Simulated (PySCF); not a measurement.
CH₅Cl₂InO, neutral, multiplicity 1. Atoms are numbered in the order given.

```xyz
10

In     0.0779     0.3564     0.0000
Cl     0.4942    -0.9676    -1.9611
Cl     0.4942    -0.9676     1.9611
C     -0.0552     2.5045     0.0000
H     -0.5923     2.8270    -0.9019
H     -0.5923     2.8270     0.9019
H      0.9606     2.9226     0.0000
O     -2.0309    -0.7004     0.0000
H     -1.9084    -1.2812    -0.7737
H     -1.9084    -1.2812     0.7737
```

Coordinates come from a B3LYP-D3(BJ)/def2-SVP optimisation. The structure was generated by enumeration; whether it is a known compound was not checked. The def2 effective core potentials stand for the cores of In; spin–orbit coupling is left out.

Vertical ionisation energy (IE) and electron affinity (EA) in eV. Rows of orbital energies are one-electron estimates. Where ΔSCF, EOM or ADC give a negative EA the extra electron is unbound and the value depends on the basis.

| level | IE | EA |
|---|---|---|
| −ε(HOMO), −ε(LUMO), ωB97X/def2-TZVP (PySCF) | ___ | ___ |
| −ε(HOMO), −ε(LUMO), PBE/def2-TZVP (PySCF) | 7.02 | 2.20 |

Complete the blanks. (The exact figures need the calculation; the answer reports its results.)


- −ε(HOMO), −ε(LUMO), ωB97X/def2-TZVP (PySCF), IE: 10.63
- −ε(HOMO), −ε(LUMO), ωB97X/def2-TZVP (PySCF), EA: -0.66
